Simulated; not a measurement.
Reactions of trimethylsilanol (`C[Si](C)(C)O`).

Calculated with an electronic-structure code (gas phase, PBE0-D4/def2-TZVP geometries, no zero-point term in ΔE). CCSD(T)/CBS is the MP2 limit (def2-TZVPP, def2-QZVPP) plus CCSD(T) − MP2 in def2-TZVPP, frozen cores. Functionals use def2-TZVPP. Elements past krypton have def2 core potentials. For Ga, Ge, In outer-core shells are correlated without core-valence functions, which leaves a few kJ/mol of doubt a bond. Scalar relativity is left out up to krypton. One conformer a species, not always the lowest. Close contacts that the SMILES don't draw, and that count in the energies: Ga···O 2.32 Å in `C[CH](O)[GaH2]`.

```json
{"reaction": "`C[Si](C)(C)O` + `[CH3][Zn][S][Si](F)(F)F` → `[CH3][Zn][S][Si](C)(C)C` + `O[Si](F)(F)F`", "B2PLYP (eV)": "-0.07"}
{"reaction": "`C[Si](C)(C)O` + `CSP` → `C[Si](C)(O)P` + `CSC`", "B2PLYP (eV)": "0.42"}
{"reaction": "`C[Si](C)(C)O` + `F[CH]([SiH3])[Al]([F])[Cl]` → `C[Si](C)(C)[Al]([F])[Cl]` + `OC(F)[SiH3]`", "B2PLYP (eV)": "1.48"}
{"reaction": "`C[Si](C)(C)O` + `C[SiH2]Cl` → `C[Si](C)(O)Cl` + `C[SiH2]C`", "B2PLYP (eV)": "-0.16"}
{"reaction": "`C[Si](C)(C)O` + `[NH2][In]([F])[F]` → `C[Si](C)(N)O` + `[CH3][In]([F])[F]`", "B2PLYP (eV)": "-0.63"}
{"reaction": "`C[Si](C)(C)O` + `CB(C)Cl` → `C[Si](C)(O)Cl` + `CB(C)C`", "B2PLYP (eV)": "-0.18"}
{"reaction": "`C[Si](C)(C)O` + `COBO` → `C[Si](C)(O)O` + `CBOC`", "B2PLYP (eV)": "0.17"}
{"reaction": "`C[Si](C)(C)O` + `C[CH](O)[GaH2]` → `C[Si](C)(O)O` + `C[CH](C)[GaH2]`", "B2PLYP (eV)": "-1.57"}
{"reaction": "`C[Si](C)(C)O` + `[CH3][GeH]([SiH3])[PH2]` → `C[Si](C)(O)P` + `[CH3][GeH]([CH3])[SiH3]`", "B2PLYP (eV)": "0.30"}
{"reaction": "`C[Si](C)(C)O` + `CC(C)(C)[N]([GeH3])c1ccccc1` → `C[Si](C)(C)[N]([GeH3])c1ccccc1` + `CC(C)(C)O`", "B2PLYP (eV)": "0.30"}
```

Give the CCSD(T)/CBS values in the same order. (An estimate is asked.)

Computed: -0.13, 0.40, 1.49, -0.15, -0.61, -0.18, 0.17, -1.60, 0.28, 0.33 eV.

Largest T1 diagnostic: 0.016, for `[NH2][In]([F])[F]`.

Wall times of runs on species here (6 to 29 atoms): PBE0-D4/def2-TZVPP single point (28 runs), 1.4 to 9 s each on 2 to 11 threads, plus one NVIDIA H100 GPU for 7 of the runs; PBE0-D4/def2-TZVP vibrational analysis (21 runs), 46 s to 3.8 min each on 2 to 4 threads, plus one NVIDIA H100 GPU for 4 of the runs. They ran on various AMD EPYC, Arm Neoverse and Intel Xeon processors (where recorded). Some hosts and some GPUs were shared, so the times are rough. The program was a development build.
